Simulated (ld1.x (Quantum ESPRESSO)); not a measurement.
# Reading a pseudo-wave (radium)

Columns: radius, all-electron u(r) and pseudo u(r) of the 6s shell (level -47.56 eV) of radium in the configuration [Xe] 4f14 5d10 6s2 6p6 6d0 7s0 7p0; LDA (PZ), scalar-relativistic, ultrasoft scheme, ld1.x (Quantum ESPRESSO) 7.5.

| r (bohr) | all-electron | pseudo |
| --- | --- | --- |
| 0.202 | -0.1633 | -0.1990 |
| 0.405 | 0.0790 | -0.3864 |
| 0.607 | 0.5088 | -0.5489 |
| 0.810 | 0.1293 | -0.6790 |
| 1.012 | -0.4079 | -0.7692 |
| 1.215 | -0.7705 | -0.8176 |
| 1.418 | -0.9203 | -0.8245 |
| 1.620 | -0.9195 | -0.7942 |
| 1.822 | -0.8355 | -0.7338 |
| 2.025 | -0.7154 | -0.6513 |
| 2.228 | -0.5888 | -0.5567 |
| 2.430 | -0.4718 | -0.4595 |
| 2.632 | -0.3702 | -0.3673 |
| 2.835 | -0.2855 | -0.2854 |
| 3.037 | -0.2176 | -0.2177 |
| 3.240 | -0.1640 | -0.1640 |
| 3.442 | -0.1226 | -0.1226 |
| 3.645 | -0.0909 | -0.0909 |
| 3.847 | -0.0670 | -0.0670 |
| 4.050 | -0.0491 | -0.0491 |
| 4.252 | -0.0358 | -0.0358 |
| 4.455 | -0.0260 | -0.0260 |
| 4.658 | -0.0188 | -0.0188 |
| 4.860 | -0.0136 | -0.0136 |
| 5.062 | -0.0098 | -0.0098 |
| 5.265 | -0.0070 | -0.0070 |

(1) How many radial nodes do the two functions have?

(2) At about which radius was the pseudo-wave matched?

(3) Where does each function peak?

(4) Is the pseudo-wave norm-conserving?

## Answers

(1) The all-electron 6s function has n − l − 1 = 5 (the table is too coarse to show those close to the nucleus); the pseudo-wave has 0, since the states of the same l below it are removed with the core.

(2) 3.20 bohr. The columns agree to 0.0005 from 2.83 bohr on; several derivatives are matched, so the curves merge somewhat inside the radius.

(3) Outermost all-electron maximum near 1.42 bohr, pseudo maximum near 1.42 bohr (to the table’s step).

(4) No, it belongs to an ultrasoft set: the norm inside the radius is not constrained, and the difference is carried by the augmentation charge.

Time and hardware: the calculation behind this took 1.7 s of wall time on one thread (processor not recorded).
